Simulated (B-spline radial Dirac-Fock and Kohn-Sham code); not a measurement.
Model: independent-particle rates on relativistic LDA orbitals of the hole state (multipoles up to L = 3, Coulomb Auger matrix elements, transition energies from Dirac-Fock). Program: a B-spline atomic structure program. Free neutral atoms.

Problem. Order these holes by natural width, smallest first.
A. Po L2 (2p1/2)
B. Lr K (1s)
C. Eu L2 (2p1/2)
D. Ts M4 (3d3/2)
E. Er M5 (3d5/2)

Solution. E (1.32 eV), C (3.81 eV), A (6.46 eV), D (7.52 eV), B (145 eV).

Values without a named source are computed, but for edge energies of neutral atoms, which are taken from tables.
